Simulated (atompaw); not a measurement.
# curium: one change to a PAW (atompaw) potential, before and after

Cm, PAW, made with atompaw 4.2.0.5 (PBE, scalar-relativistic). Core [Xe] 4f14 5d10, reference 5f6.5 6s2 6p6 6d1.5 7s2 7p0. Waves: 6s (bound): rc 1.70 bohr; 7s (bound): rc 2.85 bohr; 6p (bound): rc 1.85 bohr; 7p (bound, empty): rc 2.75 bohr; 6d (bound): rc 2.85 bohr; 6d channel at 1 Ry: rc 2.85 bohr; 5f (bound): rc 1.60 bohr; 5f channel at 3.8 Ry: rc 1.60 bohr. Local part: bessel scheme, radius 2.05 bohr. Core correction: smooth core density matched at 1.80 bohr. Augmentation charge: sinc compensation charge, radius 2.65 bohr; PAW radius 2.85 bohr; waves and projectors: modrrkj vanderbiltortho.

Change: wave 5f (bound): rc 1.60 bohr becomes 5f (bound): rc 1.86 bohr.

Cutoffs: the cutoffs (Ry, on a coarse ladder) from which the occupation-weighted sum of valence levels, in a spherical-Bessel basis at the reference potential, stays within 10 and 1 mRy of its value at 400 Ry; they do not see the model core or the augmentation charge, which bear on the density cutoff.

Task: What does the change do?

Result: The potential gets softer (70 Ry and 110 Ry → 45 Ry and 80 Ry); neither file shows a bound ghost.

| quantity | base | changed |
| --- | --- | --- |
| cutoff, loose | 70 Ry | 45 Ry |
| cutoff, tight | 110 Ry | 80 Ry |
| loose cutoff by channel (10 mRy a level) | s 10 Ry, p 12 Ry, d 8 Ry, f 45 Ry | s 10 Ry, p 12 Ry, d 8 Ry, f 30 Ry |
| bound ghosts | none | none |
| s: phases at 2.86 bohr within 0.05 rad from the reference energy up to (Ry; the scan ends near 5) | 4.8 | 4.8 |
| p: phases at 2.86 bohr within 0.05 rad from the reference energy up to (Ry; the scan ends near 5) | to the end of the scan | to the end of the scan |
| d: phases at 2.86 bohr within 0.05 rad from the reference energy up to (Ry; the scan ends near 5) | -0.2 | -0.2 |
| f: phases at 2.86 bohr within 0.05 rad from the reference energy up to (Ry; the scan ends near 5) | -0.6 | -0.6 |
| lowest overlap eigenvalue by channel | s 0.54, p 0.67, d 1.00, f 1.00 | s 0.54, p 0.67, d 1.00, f 1.00 |

 The cutoffs see the waves, projectors and local potential, not the compensation charge or the core.

Two timed runs behind this took 16 s of wall time each, on one thread (processor not recorded).
